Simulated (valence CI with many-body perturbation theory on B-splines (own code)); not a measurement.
## Fl LXVI: input, log and results

Calculated by relativistic CI+MBPT: three valence electrons over a frozen Dirac-Fock core [Kr] 4d10, radial functions for each j: 7 s, 7 p, 7 d, 7 f, 4 g, 2 h, with the one-electron correlation potential Σ1 (screened to all orders), the two-electron term Σ2, the three-electron term Σ3, Breit, model QED; selected single and double excitations, second order for the rest, scaled by the run's own slope (own B-spline code, finite nucleus).

Command, and the settings that its task file holds:

```sh
python run_cv.py task.json out
```

```
atom Fl  Z=114  mass_number=290  rms_radius_fm=6.1036
core [Kr] 4d10
valence 4f3
avg = 1
basis = M
beyond = 1
breit = 1
cap = 32000
capref = 2200
cscale = 1
de = 0.0
dress = 0
eps = 2e-08
extrap = 1
h = 0.27
hh = 1
l2 = 3
lcore = 6
maxit = 60
n2 = 5
natural = 1
nlev = 190
nno = [4, 4, 4, 5, 3, 2]
nroot = 40
nsp = [3, 3, 3, 2, 1, 0]
pt2 = 1
qed = 1
rpa = 1
s1 = 1
s2 = 1
s3 = 1
screen = 1
tol = 2e-05
whole = 1
```

Question: Roughly how long does this run take on one core of Intel(R) Xeon(R) Processor @ 2.30GHz, and how much memory?

Answer: 36 s on 1 thread of Intel(R) Xeon(R) Processor @ 2.30GHz, with other jobs on the host, peak memory 0.51 GiB.

Log. The first blocks belong to the next ion, which gives the ionisation energy. Fields: 2J, parity (1 odd), roots, reference size, generating configurations, candidates as configurations/state functions, variational space P, stored matrix elements, Davidson steps; e2 is the range of second-order energies in hartree. The first line gives the box (bohr), its intervals, the orbitals and the steps of their self-consistent field. Window is the range of levels sought, series limit the energy at which the first omitted orbital would enter, core excitation an estimate of the first excitation out of the core, left out the lowest levels not solved, and shifts from estimates the range by which levels moved from their first estimate, all in cm⁻¹.

```
rmax 2.3 intervals 55 orbitals 61 references ['4f3', '4f2 5s', '4f2 5p', '4f2 5d', '4f 5s2'] scf 2 t 1.1
2J=8 par=0 roots 2 ref 27 generators 2 cand 614/614 P 477/477 nnz 0 it 0
2J=8 par=0 roots 2 ref 27 generators 2 cand 164/164 P 576/576 nnz 0 it 0
   second order: generators 4 cand 65/65 e2 -0.00000 -0.00000
2J=4 par=0 roots 2 ref 41 generators 3 cand 663/663 P 550/550 nnz 0 it 0
2J=4 par=0 roots 2 ref 41 generators 3 cand 154/154 P 654/654 nnz 0 it 0
   second order: generators 4 cand 50/50 e2 -0.00000 -0.00000
2J=0 par=0 roots 2 ref 15 generators 2 cand 207/207 P 220/220 nnz 0 it 0
2J=0 par=0 roots 2 ref 15 generators 2 cand 2/2 P 222/222 nnz 0 it 0
   second order: generators 2 cand 0/0 e2 -0.00000 -0.00000
reference levels 1458, estimated 82, window 5495044 1/cm; series limit 20922565, core excitation 3434403
2J=9 par=1 roots 8 ref 104 generators 5 cand 1681/4523 P 1502/4912 nnz 6e+06 it 4
2J=9 par=1 roots 8 ref 104 generators 6 cand 913/2212 P 1957/6137 nnz 8.9e+06 it 5
   second order: generators 7 cand 458/987 e2 -0.00001 -0.00000
2J=3 par=1 roots 7 ref 97 generators 6 cand 1478/3248 P 1680/4149 nnz 4e+06 it 4
2J=3 par=1 roots 7 ref 97 generators 7 cand 811/1695 P 2093/5113 nnz 5.7e+06 it 4
   second order: generators 9 cand 2015/4697 e2 -0.00001 -0.00000
2J=5 par=1 roots 8 ref 114 generators 6 cand 1849/4807 P 1659/5204 nnz 6.3e+06 it 4
2J=5 par=1 roots 8 ref 114 generators 7 cand 982/2214 P 2127/6451 nnz 9.1e+06 it 4
   second order: generators 9 cand 2184/5948 e2 -0.00001 -0.00000
2J=11 par=1 roots 6 ref 82 generators 4 cand 1304/3213 P 1306/4170 nnz 4.5e+06 it 4
2J=11 par=1 roots 6 ref 82 generators 4 cand 779/1624 P 1633/5032 nnz 6.4e+06 it 4
   second order: generators 4 cand 452/762 e2 -0.00000 -0.00000
2J=13 par=1 roots 4 ref 51 generators 4 cand 773/1854 P 1248/3196 nnz 2.5e+06 it 3
2J=13 par=1 roots 4 ref 51 generators 4 cand 436/1022 P 1501/3831 nnz 3.6e+06 it 4
   second order: generators 5 cand 598/1264 e2 -0.00000 -0.00000
2J=7 par=1 roots 8 ref 116 generators 5 cand 1874/5180 P 1520/5293 nnz 6.9e+06 it 4
2J=7 par=1 roots 8 ref 116 generators 5 cand 1069/2501 P 1997/6634 nnz 1e+07 it 5
   second order: generators 9 cand 3046/9102 e2 -0.00001 -0.00000
2J=15 par=1 roots 3 ref 27 generators 3 cand 518/1049 P 737/1917 nnz 0 it 3
2J=15 par=1 roots 3 ref 27 generators 3 cand 346/626 P 883/2261 nnz 0 it 3
   second order: generators 3 cand 200/282 e2 -0.00000 -0.00000
2J=1 par=1 roots 3 ref 56 generators 4 cand 885/1347 P 1485/2414 nnz 0 it 3
2J=1 par=1 roots 3 ref 56 generators 4 cand 582/824 P 1684/2777 nnz 1.7e+06 it 4
   second order: generators 6 cand 1774/2677 e2 -0.00000 -0.00000
2J=17 par=1 roots 1 ref 8 generators 1 cand 383/675 P 434/1023 nnz 0 it 0
2J=17 par=1 roots 1 ref 8 generators 1 cand 305/481 P 534/1211 nnz 0 it 0
   second order: generators 1 cand 205/293 e2 -0.00000 -0.00000
left out: unestimated 8123298, estimated 6346974, shifts from estimates -2 to 4
operators 3.5
```

The Davidson iterations converged.

The last digits are not significant, and no measured levels were compared; by estimate large intervals hold to a few tenths of a per cent, small ones and those within an open d or f shell to about a per cent. The list stops below the first excitations out of the core. Only levels of the ground parity were solved; by the run's estimate the other parity begins above the list, which can be wrong where configurations are misplaced. The start configuration was taken from a lighter ion of the sequence.

```yaml
Valence_energy: -497.0806 hartree
Ionisation_energy: 4403.5 eV
Reference_configurations_for_the_orbitals: 4f3, 4f2 5s, 4f2 5p, 4f2 5d, 4f 5s2
Radial_orbitals: 61
Box_radius: 2.263 bohr
Largest_variational_space: 6634
Lowest_levels: (4f5/2^3) J=9/2 0, (4f5/2^3) J=3/2 85192, (4f5/2^3) J=5/2 141590, (4f5/2^2 4f7/2) J=11/2 [a] 377870, (4f5/2^2 4f7/2) J=9/2 [a] 419490, (4f5/2^2 4f7/2) J=13/2 452440, (4f5/2^2 4f7/2) J=5/2 [a] 454390, (4f5/2^2 4f7/2) J=7/2 [a] 457670, (4f5/2^2 4f7/2) J=3/2 [a] 457860, (4f5/2^2 4f7/2) J=15/2 489600, (4f5/2^2 4f7/2) J=7/2 [b] 499620, (4f5/2^2 4f7/2) J=5/2 [b] 520260, (4f5/2^2 4f7/2) J=1/2 520910, (4f5/2^2 4f7/2) J=3/2 [b] 521640 cm⁻¹
```

Levels are named by their leading jj configuration (3d3/2^4 stands for four electrons in 3d with j = 3/2), which in mixed levels can hold well under half, so a name can repeat and another be missing. Letters in brackets count levels of one name in rising energy.
